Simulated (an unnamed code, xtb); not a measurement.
One start relaxed at several levels (xtb for GFN2-xTB, else the unnamed code in def2-TZVPD; the unnamed code runs restricted): C5H5 (charge -1) (intended: SMILES [CH-]1C=CC=C1), flat start with 0.12 A of noise.

```xyz
10

C     -0.2057     0.8658    -0.9276
C     -1.1344     0.3750     0.0902
C     -0.6197    -0.7219     0.8796
C      0.9374    -0.8465     0.3812
C      1.1305     0.1368    -0.5799
H     -0.2365     1.8270    -1.4121
H     -2.3948     1.0097     0.1155
H     -1.1897    -0.9903     1.7752
H      1.4789    -1.6447     0.7927
H      2.2340    -0.0107    -1.1146
```
Charge -1, spin multiplicity 1.

Bonds are judged by distance (1.2 times the sum of covalent radii, 1.32 for bridging hydrogen, 1.5 where pieces are held stiffly; atoms across a flat four-ring of two O, N, S or halogen bridges, and doubly bridged s-block atoms, are not joined).

```tsv
level	first stationary point	lowering from it (kcal/mol)	final structure	point group	C–C bonds (Å)	C–H bonds (Å)	lowest mode (cm⁻¹)	rough cost (core-s, shared machine)
GFN2-xTB	minimum	0.0	same bonds	D5h	1.394	1.087	562	-
PBE0-D3(BJ)	minimum	0.0	same bonds	D5h	[?]	[?]	[?]	400
```

**Question.** Estimate the withheld PBE0-D3(BJ) entries.

**Answer.** 
- PBE0-D3(BJ), C–C bonds (Å): 1.408
- PBE0-D3(BJ), C–H bonds (Å): 1.086
- PBE0-D3(BJ), lowest mode (cm⁻¹): 628
